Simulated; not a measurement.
Reactions of CH₈BClSi₂, SMILES `C[SiH](Cl)B[SiH3]`.

Calculated with an electronic-structure code (gas phase, PBE0-D4/def2-TZVP geometries, no zero-point term in ΔE). CBS: MP2 limit from def2 TZ/QZ plus the TZ coupled-cluster correction, frozen cores. This one scheme is used for every species, atoms too. For atomizations the MP2-based limit and the directly extrapolated one differ by several kJ/mol either way, and by 10 to 25 for some Ge, Se and Sn compounds, so smaller differences from it don't rank the levels. Functionals use def2-TZVPP. No spin–orbit coupling; open shells (•) take unrestricted orbitals. Spin–orbit coupling would lower the free atoms: a little for B, C, Cl, Si. Each species was taken in one conformer, which may not be the lowest.

```
                                                                     reaction  r2SCAN-D4 (kJ/mol)
                           `C[SiH](Cl)B[SiH3]` → B• + C• + Cl• + 8 H• + 2 Si•                4283
        `C[SiH](Cl)B[SiH3]` + `OC(F)(F)F` → `FC(F)(F)O[SiH3]` + `B[SiH](C)Cl`                 -84
`C[SiH](Cl)B[SiH3]` + `O[SiH2][SiH3]` → `[SiH3]O[SiH2][SiH3]` + `B[SiH](C)Cl`                -104
                                 `C[SiH](Cl)B[SiH3]` → `[SiH3]BCl` + `C[SiH]`                 245
         `C[SiH](Cl)B[SiH3]` + `CN[SiH3]` → `CN([SiH3])B[SiH3]` + `C[SiH2]Cl`                -157
             `C[SiH](Cl)B[SiH3]` + `N[SiH3]` → `[SiH3]BN[SiH3]` + `C[SiH2]Cl`                -151
                           `C[SiH](Cl)B[SiH3]` + H₂ → `[SiH3]B[SiH2]Cl` + CH₄                 -18
                       `C[SiH](Cl)B[SiH3]` + `BO` → `BOB[SiH3]` + `C[SiH2]Cl`                -111
                         `C[SiH](Cl)B[SiH3]` + H₂S → `[SiH3]BS` + `C[SiH2]Cl`                -123
                                 `C[SiH](Cl)B[SiH3]` → `CB[SiH3]` + `[SiH]Cl`                 200
```

Give the CCSD(T)/CBS values in the same order. (Estimate.)

Computed: 4258, -90, -111, 228, -161, -152, -19, -116, -119, 185 kJ/mol.

Largest T1 diagnostic: 0.015, for `[SiH3]BS`.

Wall-clock times of runs on species here (2 to 15 atoms): PBE0-D4/def2-TZVPP single point (22 runs), 0.05 to 6.5 s each on 2 to 4 threads; r2SCAN-D4/def2-TZVPP single point (22 runs), 0.2 to 10 s each on 2 to 4 threads; CCSD(T)/def2-TZVPP single point (22 runs), 0.1 s to 6.2 min each on 2 to 4 threads, plus one NVIDIA H100 GPU for 2 of the runs; PBE0-D4/def2-TZVP vibrational analysis (20 runs), 0.15 s to 5.2 min each on 2 to 4 threads. They ran on various AMD EPYC, Arm Neoverse and Intel Xeon processors (where recorded). Some hosts and some GPUs were shared, and the program was a development build.
